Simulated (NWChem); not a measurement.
```csv
,SMILES,formula,geometry optimised at
A,C1COC=1,C3H4O,PBE-D3(BJ)/def2-SVP
B,C(#C)B(C)C#C,C5H5B,PBE0/def2-SVP
C,[CH3][Al]([SH])[F],CH4AlFS,PBE0/def2-SVP
D,O[SiH](O)[GeH3],GeSiH6O2,PBE-D3(BJ)/def2-SVP
```

Task: Rank by dipole moment, lowest first, as NWChem gives it at BLYP/6-31G*. Flexible species stand in one conformer each, which need not be the lowest.

Result: B (0.25 D), A (1.15 D), C (2.76 D), D (3.05 D)
